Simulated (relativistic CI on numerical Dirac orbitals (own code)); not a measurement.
**Level scheme of Db32+**

Method of calculation: Dirac-Coulomb-Breit CI, separate exchange-only KLI orbitals for each configuration, model QED (radiative potential, 1s self-energy scaled to tabulated hydrogen-like ionisation energies), unscaled Slater integrals (own radial code, finite nucleus).

Configurations in the expansion (outside the closed core [Kr] 4d10 4f14): 5s²5p⁶5d⁵, 5s²5p⁶5d⁴5f, 5s²5p⁵5d⁶, 5s²5p⁶5d⁴6s, 5s²5p⁶5d⁴5g, 5s²5p⁵5d⁵5f, 5s5p⁶5d⁶, 5s²5p⁶5d³5f6s, 5s²5p⁶5d⁴6p, 5s²5p⁵5d⁵5g, 5s5p⁶5d⁵5f, 5s²5p⁶5d³6s6p, 5s²5p⁶5d⁴6d, 5s²5p⁶5d⁴7s, 5s²5p⁶5d³6s², 5s²5p⁶5d²5f6s², 5s²5p⁶5d²5g6s², 5s²5p⁵5d³5f6s², 5p⁶5d⁷, 5p⁵5d⁸, 5p⁵5d⁷5f. Double excitations out of closed p, d and f shells are left out; levels of such configurations are missing from the list, as are those of other unlisted configurations, and high levels can miss mixing partners. These lack a partner that the ground configuration has and come out too high: 5s²5p⁵5d⁵5g.

The lowest level is 5s²5p⁶5d⁵ ²D5/2, with 25 % of that term; Hund's rules for 5s²5p⁶5d⁵ give ⁶S with J = 5/2, of which the calculation keeps J, while another term leads.

| No. | Configuration | Term | J | E (eV) | % | Next component (%) | Landé g | jj configuration (%) |
| --- | --- | --- | --- | --- | --- | --- | --- | --- |
| 1 | 5s²5p⁶5d⁵ | ²D | 5/2 | 0.000 | 25 | 24 ⁴P | 1.268 | 5d5/2 (97) |
| 2 | 5s²5p⁶5d⁵ | ⁶S | 5/2 | 21.377 | 33 | 22 ²F | 1.338 | 5d3/2^3 5d5/2^2 (95) |
| 3 | 5s²5p⁶5d⁵ | ⁴G | 7/2 | 24.925 | 31 | 24 ²F | 1.172 | 5d3/2^3 5d5/2^2 (99) |
| 4 | 5s²5p⁶5d⁵ | ²H | 11/2 | 25.542 | 44 | 30 ⁴G | 1.102 | 5d3/2^3 5d5/2^2 (99) |
| 5 | 5s²5p⁶5d⁵ | ⁴D | 3/2 | 25.559 | 39 | 26 ⁴P | 1.149 | 5d3/2^3 5d5/2^2 (98) |
| 6 | 5s²5p⁶5d⁵ | ²G | 9/2 | 27.022 | 34 | 25 ⁴G | 1.136 | 5d3/2^3 5d5/2^2 (98) |
| 7 | 5s²5p⁶5d⁵ | ²D | 5/2 | 28.253 | 36 | 24 ⁴D | 1.130 | 5d3/2^3 5d5/2^2 (96) |
| 8 | 5s²5p⁶5d⁵ | ⁴P | 1/2 | 29.421 | 37 | 33 ²S | 1.749 | 5d3/2^3 5d5/2^2 (94) |
| 9 | 5s²5p⁶5d⁵ | ²F | 7/2 | 29.440 | 40 | 35 ²G | 1.067 | 5d3/2^3 5d5/2^2 (98) |
| 10 | 5s²5p⁶5d⁵ | ²D | 3/2 | 35.320 | 63 | 20 ⁴F | 0.797 | 5d3/2^3 5d5/2^2 (94) |
| 11 | 5s²5p⁶5d⁵ | ⁶S | 5/2 | 46.159 | 36 | 26 ²D | 1.330 | 5d3/2^2 5d5/2^3 (95) |
| 12 | 5s²5p⁶5d⁵ | ⁴D | 7/2 | 48.762 | 52 | 42 ⁴G | 1.215 | 5d3/2^2 5d5/2^3 (99) |
| 13 | 5s²5p⁶5d⁵ | ⁴G | 11/2 | 49.067 | 50 | 49 ²I | 1.097 | 5d3/2^2 5d5/2^3 (99) |
| 14 | 5s²5p⁶5d⁵ | ⁴G | 9/2 | 49.634 | 63 | 35 ²G | 1.148 | 5d3/2^2 5d5/2^3 (98) |
| 15 | 5s²5p⁶5d⁵ | ²I | 13/2 | 50.845 | 99 | 1 5s²5p⁵5d⁵5f ²I | 1.074 | 5d3/2^2 5d5/2^3 (99) |
| 16 | 5s²5p⁶5d⁵ | ⁴D | 1/2 | 50.900 | 78 | 18 ²S | 0.450 | 5d3/2^2 5d5/2^3 (98) |
| 17 | 5s²5p⁶5d⁵ | ²F | 5/2 | 51.843 | 42 | 32 ⁴D | 1.018 | 5d3/2^2 5d5/2^3 (98) |
| 18 | 5s²5p⁶5d⁵ | ⁴P | 3/2 | 51.989 | 53 | 35 ⁴F | 1.170 | 5d3/2^2 5d5/2^3 (98) |
| 19 | 5s²5p⁶5d⁵ | ²H | 9/2 | 53.931 | 51 | 48 ⁴F | 1.111 | 5d3/2^2 5d5/2^3 (99) |
| 20 | 5s²5p⁶5d⁵ | ²G | 7/2 | 54.269 | 60 | 35 ²F | 0.990 | 5d3/2^2 5d5/2^3 (99) |
| 21 | 5s²5p⁶5d⁵ | ²D | 3/2 | 54.931 | 83 | 15 ⁴D | 0.868 | 5d3/2^2 5d5/2^3 (94) |
| 22 | 5s²5p⁶5d⁵ | ⁴F | 5/2 | 55.070 | 65 | 26 ²D | 1.056 | 5d3/2^2 5d5/2^3 (98) |
| 23 | 5s²5p⁶5d⁵ | ⁴P | 1/2 | 57.107 | 48 | 41 ²P | 1.764 | 5d3/2^2 5d5/2^3 (91) |
| 24 | 5s²5p⁶5d⁵ | ²G | 7/2 | 57.301 | 48 | 32 ²F | 1.036 | 5d3/2^2 5d5/2^3 (97) |
| 25 | 5s²5p⁶5d⁵ | ²G | 9/2 | 59.638 | 79 | 11 ²H | 1.105 | 5d3/2^2 5d5/2^3 (98) |
| 26 | 5s²5p⁶5d⁵ | ²P | 3/2 | 63.905 | 74 | 23 ²D | 1.187 | 5d3/2^2 5d5/2^3 (98) |
| 27 | 5s²5p⁶5d⁵ | ²D | 5/2 | 65.501 | 80 | 9 ⁴D | 1.188 | 5d3/2^2 5d5/2^3 (95) |
| 28 | 5s²5p⁶5d⁵ | ⁴P | 5/2 | 74.596 | 34 | 26 ²F | 1.252 | 5d3/2 5d5/2^4 (97) |
| 29 | 5s²5p⁶5d⁵ | ²F | 7/2 | 77.384 | 28 | 27 ⁴F | 1.190 | 5d3/2 5d5/2^4 (99) |
| 30 | 5s²5p⁶5d⁵ | ²H | 11/2 | 78.049 | 54 | 26 ²I | 1.078 | 5d3/2 5d5/2^4 (99) |
| 31 | 5s²5p⁶5d⁵ | ⁴D | 3/2 | 78.341 | 31 | 29 ²D | 1.016 | 5d3/2 5d5/2^4 (98) |
| 32 | 5s²5p⁶5d⁵ | ²G | 9/2 | 79.919 | 50 | 19 ⁴F | 1.121 | 5d3/2 5d5/2^4 (98) |
| 33 | 5s²5p⁶5d⁵ | ²D | 5/2 | 81.432 | 58 | 23 ²F | 1.114 | 5d3/2 5d5/2^4 (96) |
| 34 | 5s²5p⁶5d⁵ | ²G | 7/2 | 82.257 | 50 | 36 ²F | 1.022 | 5d3/2 5d5/2^4 (98) |
| 35 | 5s²5p⁶5d⁵ | ²P | 1/2 | 84.243 | 44 | 37 ²S | 1.361 | 5d3/2 5d5/2^4 (94) |
| 36 | 5s²5p⁶5d⁵ | ²D | 3/2 | 89.827 | 74 | 15 ²P | 0.855 | 5d3/2 5d5/2^4 (97) |
| 37 | 5s²5p⁶5d⁵ | ²D | 5/2 | 105.738 | 37 | 23 ²F | 1.164 | 5d5/2^5 (97) |
| 38 | 5s²5p⁵5d⁶ | ⁴G° | 11/2 | 166.182 | 42 | 34 ⁶F° | 1.287 | 5p3/2^3 5d5/2^2 (94) |
| 39 | 5s²5p⁵5d⁶ | ²D° | 5/2 | 168.540 | 30 | 26 ⁴P° | 1.268 | 5p3/2^3 5d5/2^2 (95) |
| 40 | 5s²5p⁵5d⁶ | ⁴D° | 7/2 | 168.702 | 35 | 20 ²F° | 1.282 | 5p3/2^3 5d5/2^2 (88) |
| 41 | 5s²5p⁵5d⁶ | ⁴F° | 9/2 | 169.962 | 40 | 22 ²G° | 1.267 | 5p3/2^3 5d5/2^2 (95) |
| 42 | 5s²5p⁵5d⁶ | ²P° | 1/2 | 172.923 | 40 | 21 ⁴D° | 1.150 | 5p3/2^3 5d5/2^2 (95) |
| 43 | 5s²5p⁶5d⁴5f | ⁴G° | 5/2 | 173.555 | 19 | 16 ²F° | 0.980 | 5d3/2^4 5f5/2 (67) |
| 44 | 5s²5p⁵5d⁶ | ⁴D° | 7/2 | 176.744 | 32 | 23 ²F° | 1.229 | 5p3/2^3 5d5/2^2 (88) |
| 45 | 5s²5p⁵5d⁶ | ²P° | 3/2 | 178.782 | 30 | 19 ⁴P° | 1.444 | 5p3/2^3 5d5/2^2 (84) |
| 46 | 5s²5p⁵5d⁶ | ²P° | 3/2 | 179.796 | 24 | 17 ⁴P° | 1.395 | 5p3/2^3 5d5/2^2 (81) |
| 47 | 5s²5p⁶5d⁴5f | ⁴G° | 5/2 | 180.834 | 15 | 11 5s²5p⁵5d⁶ ²D° | 1.065 | 5p3/2^3 5d5/2^2 (44) |
| 48 | 5s²5p⁶5d⁴5f | ⁴G° | 7/2 | 187.018 | 19 | 18 ⁴F° | 1.124 | 5d3/2^4 5f7/2 (70) |
| 49 | 5s²5p⁵5d⁶ | ⁶F° | 9/2 | 189.632 | 44 | 18 ⁴F° | 1.359 | 5p3/2^3 5d3/2^3 5d5/2^3 (93) |
| 50 | 5s²5p⁵5d⁶ | ⁶F° | 11/2 | 190.029 | 43 | 20 ²H° | 1.245 | 5p3/2^3 5d3/2^3 5d5/2^3 (93) |
| 51 | 5s²5p⁵5d⁶ | ⁶D° | 7/2 | 191.415 | 19 | 19 ⁴F° | 1.364 | 5p3/2^3 5d3/2^3 5d5/2^3 (88) |
| 52 | 5s²5p⁵5d⁶ | ⁴H° | 13/2 | 191.567 | 67 | 20 ⁴I° | 1.182 | 5p3/2^3 5d3/2^3 5d5/2^3 (96) |
| 53 | 5s²5p⁵5d⁶ | ⁴P° | 5/2 | 191.938 | 20 | 17 ⁴F° | 1.272 | 5p3/2^3 5d3/2^3 5d5/2^3 (91) |
| 54 | 5s²5p⁵5d⁶ | ²D° | 3/2 | 192.254 | 25 | 21 ⁴F° | 1.129 | 5p3/2^3 5d3/2^3 5d5/2^3 (94) |
| 55 | 5s²5p⁵5d⁶ | ⁶D° | 9/2 | 192.933 | 19 | 18 ⁴H° | 1.196 | 5p3/2^3 5d3/2^3 5d5/2^3 (91) |
| 56 | 5s²5p⁵5d⁶ | ²F° | 7/2 | 193.611 | 34 | 19 ⁴G° | 1.126 | 5p3/2^3 5d3/2^3 5d5/2^3 (94) |
| 57 | 5s²5p⁵5d⁶ | ²F° | 5/2 | 194.487 | 14 | 14 ⁴G° | 1.120 | 5p3/2^3 5d3/2^3 5d5/2^3 (57) |
| 58 | 5s²5p⁵5d⁶ | ⁴I° | 15/2 | 195.138 | 69 | 29 ²K° | 1.156 | 5p3/2^3 5d3/2^3 5d5/2^3 (97) |
| 59 | 5s²5p⁵5d⁶ | ⁴P° | 1/2 | 195.262 | 34 | 22 ⁴D° | 1.753 | 5p3/2^3 5d3/2^3 5d5/2^3 (92) |
| 60 | 5s²5p⁵5d⁶ | ²D° | 3/2 | 195.338 | 22 | 21 ⁴D° | 1.106 | 5p3/2^3 5d3/2^3 5d5/2^3 (89) |
| 61 | 5s²5p⁵5d⁶ | ⁴G° | 11/2 | 195.818 | 31 | 26 ⁴H° | 1.138 | 5p3/2^3 5d3/2^3 5d5/2^3 (88) |
| 62 | 5s²5p⁵5d⁶ | ²G° | 9/2 | 195.912 | 26 | 21 ⁴F° | 1.114 | 5p3/2^3 5d3/2^3 5d5/2^3 (87) |
| 63 | 5s²5p⁵5d⁶ | ⁴H° | 13/2 | 196.393 | 43 | 39 ²I° | 1.136 | 5p3/2^3 5d3/2^3 5d5/2^3 (93) |
| 64 | 5s²5p⁵5d⁶ | ⁴F° | 5/2 | 197.008 | 16 | 11 5s²5p⁶5d⁴5f ²D° | 1.040 | 5p3/2^3 5d3/2^3 5d5/2^3 (48) |
| 65 | 5s²5p⁶5d⁴5f | ⁶H° | 7/2 | 197.048 | 15 | 15 ⁴G° | 1.095 | 5d3/2^3 5d5/2 5f5/2 (50) |
| 66 | 5s²5p⁶5d⁴5f | ⁴F° | 3/2 | 197.257 | 18 | 12 5s²5p⁵5d⁶ ⁴D° | 0.937 | 5d3/2^3 5d5/2 5f5/2 (45) |
| 67 | 5s²5p⁵5d⁶ | ⁴D° | 7/2 | 197.816 | 25 | 12 ²F° | 1.153 | 5p3/2^3 5d3/2^3 5d5/2^3 (80) |
| 68 | 5s²5p⁶5d⁴5f | ²I° | 11/2 | 198.279 | 18 | 14 ⁴K° | 1.024 | 5d3/2^3 5d5/2 5f5/2 (69) |
| 69 | 5s²5p⁶5d⁴5f | ⁴F° | 3/2 | 198.410 | 17 | 12 5s²5p⁵5d⁶ ²P° | 1.064 | 5p3/2^3 5d3/2^3 5d5/2^3 (46) |
| 70 | 5s²5p⁵5d⁶ | ⁴D° | 5/2 | 198.505 | 23 | 17 ⁴P° | 1.231 | 5p3/2^3 5d3/2^3 5d5/2^3 (65) |

Energies count from the lowest computed level; ° marks odd parity. Filled j subshells are mostly left out of the jj labels.

The mean weight of the leading LS term, summed over parents, in these 70 levels is 41 %, and that of the leading jj configuration (from the same eigenvectors) 89 %, so jj coupling describes them better and the LS labels are nominal.

At this charge energies of transitions that change n are usually good to better than 1 %, and those within a shell (Δn = 0) to a few per cent. Terms inside the open d or f shell come out 10 to 20 % too wide with unscaled integrals.

LS names give the leading component of a level, which can be under half, so a name can repeat, a term be missing and a line seem to break the LS rules.

The run behind this needed 27 s (wall time) on one thread of Arm Neoverse N1. The host was shared with other jobs.
